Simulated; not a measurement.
The same path of C3H7FSSi (13 atoms, charge 0, multiplicity 1) was run twice with different band settings. Lost on the way: Si5–H12. Made: S6–H12.

Method: RKS r2SCAN-D4/6-31G* in the program.

Relaxed end points:

```xyz
13
Properties=species:S:1:pos:R:3
C -0.892 1.329 1.036
C 0.182 0.322 1.249
F 0.805 0.542 2.434
C 0.596 -0.703 0.489
Si -0.057 -1.210 -1.164
S 1.431 -1.026 -2.713
H -1.413 1.174 0.089
H -0.463 2.339 1.052
H -1.619 1.276 1.857
H 1.427 -1.280 0.898
H -0.382 -2.660 -1.198
H -1.277 -0.426 -1.501
H 1.681 0.287 -2.514
```

```xyz
13
Properties=species:S:1:pos:R:3
C -0.850 1.436 1.291
C 0.162 0.351 1.400
F 0.985 0.578 2.461
C 0.349 -0.745 0.644
Si -0.790 -1.188 -0.806
S 1.123 -0.803 -2.447
H -1.522 1.264 0.445
H -0.351 2.408 1.173
H -1.442 1.490 2.214
H 1.172 -1.384 0.970
H -0.300 -2.635 -0.933
H 0.567 -1.285 -3.579
H 0.917 0.479 -2.818
```

Common settings: spring 5.0 eV/Å²; optimiser quadratic models (default); start path through a guess of the saddle point; force threshold 0.05 eV/Å; end points relaxed.

| run | movable images | climbing image | iteration limit |
| --- | --- | --- | --- |
| 1 | 5 | yes | 55 |
| 2 | 4 | no | 60 |

Task: What does each run give, and how far can it be trusted?

Result: Run 1: converged after 20 iterations, highest image 2.733 eV above the first end. Neighbouring images differ by up to 1.6 eV, so the band resolves the path poorly. A vibrational analysis at the climbing image gives one clearly imaginary mode, 276i cm⁻¹: a first-order saddle point.
Run 2: converged after 21 iterations, highest image 2.580 eV above the first end. Neighbouring images differ by up to 2.3 eV, so the band resolves the path poorly. No image climbed, so the highest image needn't sit at the top of the path.
The orbitals stay closed-shell, which can raise the energy where a bond breaks towards radicals; this wasn't checked here.

Wall time of the runs: r2SCAN-D4/6-31G* relaxation (2 runs, 13 atoms), 77 to 89 s each; r2SCAN-D4/6-31G* vibrational analysis, 3.5 min; r2SCAN-D4/6-31G* path search (2 runs, 13 atoms), 5.9 to 7.1 min each. They ran on 2 threads of Intel Xeon Platinum 8259CL (Skylake/Cascade Lake). Launch command: `dft run input.yaml --threads 2 --pin off --max-ram 3072MiB --backend cpu --events-out ev --progress --plain --runs-dir out`. Each time covers all that its run computed. The hosts were shared, so the times are rough. The program was a development build.
